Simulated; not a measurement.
Pb XLVIII, configuration [Ar] 3d10 4s1.75 4p5 5p0.25 (fractional occupations, a model configuration).

Calculated with a radial shooting solver on a logarithmic mesh with Libxc functionals: scalar-relativistic Kohn-Sham, LDA (Slater exchange, VWN5 correlation), spin-unpolarised, spherical densities, point nucleus.

Energy parts (eV):
total: -525433.60
kinetic: 599290.91
electron-nucleus: -1220804.80
Hartree: 103664.84
exchange-correlation: -7584.54

Orbitals (lengths in bohr, moments of r in powers of bohr; r(max) is where P^2 peaks):
| orbital | occ. | eigenvalue (eV) | r(max) |
|---|---|---|---|
| 1s | 2 | -90481.76 | 0.009846 |
| 2s | 2 | -18155.54 | 0.05715 |
| 2p | 6 | -15920.62 | 0.04759 |
| 3s | 2 | -6086.277 | 0.1601 |
| 3p | 6 | -5441.916 | 0.1599 |
| 3d | 10 | -4806.983 | 0.1297 |
| 4s | 1.75 | -2872.408 | 0.3400 |
| 4p | 5 | -2631.622 | 0.3518 |
| 4d | 0 | -2380.851 | 0.3442 |
| 4f | 0 | -2149.379 | 0.2831 |
| 5s | 0 | -1666.265 | 0.6033 |
| 5p | 0.25 | -1554.416 | 0.6283 |
| 6p | 0 | -1027.903 | 0.9869 |

The highest occupied level is 5p at -1554.4 eV. The configuration is held as typed, so some empty levels lie below it. The density falls to 0.001 e/bohr^3 at r = 1.11 bohr. Summed over all electrons, <r^2> = 1.655 bohr^2, which gives a Langevin (diamagnetic) susceptibility term of -1.31 x 10^-6 cm^3/mol.

The run behind this needed 0.13 s of wall time on one thread (processor not recorded).
